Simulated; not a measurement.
Two isomers of CH5FNSi: A = `C[Si](N)F`•, B = `C[N][SiH2]F`•.

Calculated with an electronic-structure code (gas phase, PBE0-D4/def2-TZVP geometries, no zero-point term in ΔE). CBS: MP2 limit from def2 TZ/QZ plus the TZ coupled-cluster correction, frozen cores. Functionals use def2-TZVPP. Open shells (•) are unrestricted, without spin–orbit coupling. One conformer a species, not always the lowest.

Which is lower in electronic energy at CCSD(T)/CBS, and by how much? (Estimate.)

Computed: A, by 35.5 kcal/mol.

Give E(B) − E(A) in kcal/mol with ωB97M-V, LDA (SPW92), PBE0-D4, CCSD(T)/def2-SVP, BLYP-D4, MP2/def2-TZVPP, PBE-D4. (Estimate.)

The program gave: ωB97M-V 33.4, LDA (SPW92) 40.2, PBE0-D4 35.4, CCSD(T)/def2-SVP 29.7, BLYP-D4 32.6, MP2/def2-TZVPP 40.2, PBE-D4 36.2. None reverses the order clearly.

Does the order hold for the free energy at 298.15 K (harmonic terms from PBE0-D4)? (An estimate is asked.)

The calculation gave: Yes: G(B) − G(A) = +31.9 kcal/mol, for one conformer each. Modes under 60 cm⁻¹, often nearly free rotors, make the harmonic entropy too high.

Largest T1 diagnostic: 0.015.

In def2-TZVPP, CCSD(T) changes the Hartree–Fock value by +10.9 kcal/mol (the triples alone add +1.2 kcal/mol) and MP2 changes it by +17.3 kcal/mol. From PBE to PBE0 (25 % exact exchange), in def2-TZVPP and without D4, E(B) − E(A) moves by −0.7 kcal/mol.

Wall-clock times of runs on species here (9 atoms): BLYP-D4/def2-TZVPP single point (2 runs), 2.2 to 2.7 s each; CCSD(T)/def2-SVP single point (2 runs), 5.5 to 6.5 s each; wB97M-V/def2-TZVPP single point (2 runs), 10 to 21 s each; CCSD(T)/def2-TZVPP single point (2 runs), 2.9 to 3.1 min each. They ran on 4 threads of Arm Neoverse V2. The hosts were shared, so the times are rough. The program was a development build.
